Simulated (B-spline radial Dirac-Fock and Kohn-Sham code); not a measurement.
# Ra²³⁺: scattering cross sections and density moments

System: radium as Ra²³⁺, configuration [Kr] 4d10 4f14 5s2 5p3.

The computed values come from a radial atomic solver: configuration-average Dirac-Fock orbitals.

| Item | Value |
| --- | --- |
| Sum of ⟨r⟩ | 18.72 bohr |
| Sum of ⟨r²⟩ | 8.520 bohr² |
| Sum of ⟨1/r⟩ | 706.04 per bohr |
| Langevin diamagnetic susceptibility | -6.75 × 10⁻⁶ cm³/mol |
| Lamb shielding (α²/3)Σ⟨1/r⟩ | 12530 ppm |

Coherent scattering is the Thomson cross section weighted by f₀², without anomalous dispersion; incoherent scattering is Klein-Nishina weighted by S. The Lamb formula is the non-relativistic shielding expression. Electron correlation is left out. A dash stands where the photon energy is too low for the impulse approximation behind that column.

```tsv
hν (keV)	coherent (b)	incoherent (b)	incoherent per electron (b)
1	2793	–	–
2	2742	–	–
10	1750	6.439	0.0991
17.4793	1039	11.45	0.176
30	531.9	17.19	0.264
50	259.2	22.09	0.340
200	25.51	23.62	0.363
500	4.724	18.12	0.279
```

Incoherent scattering overtakes coherent scattering between 200 and 500 keV.
